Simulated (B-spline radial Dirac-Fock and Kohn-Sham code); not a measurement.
Method: ΔSCF Dirac-Fock with Breit, self-energy and vacuum polarisation, finite nucleus, configuration average. Computed with a B-spline atomic structure program. Free neutral atoms.

Q: Order these X-ray lines by photon energy, lowest first.
A. Cs Kα2
B. Cm Lα2
C. Am Lβ6
D. Fr Lβ3
E. Am Lβ15
F. Ra Lγ3

A: B (14742.7 eV), D (14976.7 eV), C (16882.0 eV), E (17621.8 eV), F (18353.6 eV), A (30622.1 eV).
